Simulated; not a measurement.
Consider the ligand exchange at a Ga–O bond: `CC[O][Ga]([CH3])[F]` + CH₃OH → `C[O][Ga]([CH3])[F]` + ethanol.

Isolated molecules relaxed with PBE0-D4/def2-TZVP; ΔE leaves out vibrations. CBS: MP2 limit from def2 TZ/QZ plus the TZ coupled-cluster correction, frozen cores. This one scheme is used for every species. Functionals use def2-TZVPP. B3LYP here is the variant with VWN-RPA as its local correlation; programs differ in this. For Ga outer-core shells are correlated without core-valence functions, which leaves a few kJ/mol of doubt a bond. Scalar relativity is left out up to krypton. One conformer a species, not always the lowest.

```csv
level,ΔE (kJ/mol)
PBE0-D4,9.7
ωB97M-V,10.2
B2PLYP,9.4
PBE,8.1
B3LYP,8.2
HF/def2-TZVPP,7.6
MP2/def2-QZVPP,11.2
SCS-MP2/def2-QZVPP,10.5
```

(1) What does CCSD(T)/CBS give? (Best estimate.)

Largest T1 diagnostic among the species: 0.014.

Answers

(1) Computed: +11.2 kJ/mol. The listed levels differ from it by -1.5, -1.0, -1.8, -3.1, -3.0, -3.6, 0.0, -0.7 kJ/mol.

The D4 term adds +3.1 kJ/mol with B3LYP and +1.7 kJ/mol with PBE0; it sums over pairs of atoms, weighted by their polarisabilities, and B3LYP, whose exchange is more repulsive, gets the larger term.

CCSD(T)/CBS has its own doubt, a few kJ/mol and more with outer-core shells, so smaller differences from it don't rank the levels.

Wall times of runs on species here (6 to 14 atoms): PBE0-D4/def2-TZVPP single point (4 runs), 1.2 to 6 s each on 2 threads, plus one NVIDIA H100 GPU for one of the runs; CCSD(T)/def2-QZVPP single point, 87 s on 2 threads. The processor was AMD EPYC 7R13 (where recorded). Some hosts and some GPUs were shared with other jobs. The program was a development build.
